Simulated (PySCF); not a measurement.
Compound: Cu(py)(NH2), C₅H₇CuN₂ (singlet state).
Structure used (PBE0-D3(BJ)/def2-SVP), in Å, numbered top down from 1:
```xyz
15
C5H7CuN2 angstrom
Cu    -0.1195   -0.0200   -2.1445
N     -0.0720   -0.0019   -0.2391
C      0.0111    1.1547    0.4391
C      0.0733    1.2072    1.8255
C      0.0479    0.0162    2.5478
C     -0.0410   -1.1841    1.8461
C     -0.0985   -1.1494    0.4590
H      0.0283    2.0670   -0.1617
H      0.1400    2.1746    2.3265
H      0.0967    0.0230    3.6390
H     -0.0658   -2.1445    2.3638
H     -0.1678   -2.0692   -0.1262
N     -0.2579   -0.0346   -3.9569
H      0.2332    0.7492   -4.3914
H      0.1591   -0.8645   -4.3831
```

Computed with PySCF, PBE0-D3(BJ)/def2-SVP geometry optimisation, gas phase.

(1) Which atoms are bound to Cu1, and at what distances?

(2) What is the shape at Cu1?

(3) What are the other bond lengths?

(4) Give some angles away from the centre.

(5) What are the rotational constants (commonest isotopes, rigid rotor)?

Answers

(1) 2 atoms: N13 1.818 Å, N2 1.906 Å. The nearest atom not counted as bound is H14, at 2.40 Å (others tie with it).

(2) Almost linear: angle 177.1°. The Cu–N distances aren't all alike: 1.818 to 1.906 Å.

(3) N2–C3, N2–C7 1.343 Å; C3–C4, C6–C7 1.389 Å; C3–H8, C7–H12 1.092 Å; C4–C5, C5–C6 1.393 Å; C4–H9, C6–H11 1.091 Å; C5–H10 1.092 Å; N13–H14, N13–H15 1.022 Å.

(4) Cu1–N2–C3 121.0°, C3–N2–C7 118.3°, N2–C3–C4 122.6°, C3–C4–C5 119.0°, C4–C5–C6 118.5°.

(5) A = 5870, B = 763.0, C = 676.0 MHz: a near-prolate asymmetric top.

Point group: Cs (every atom within 0.08 Å of its image). Charge 0, singlet. Not checked by PBE0-D3(BJ)/def2-SVP frequencies.

Hardware: one thread of an Arm Neoverse V1, on a shared host. Cost: 5.4 min, 0.69 GiB resident at most. These figures are those of the optimisation.
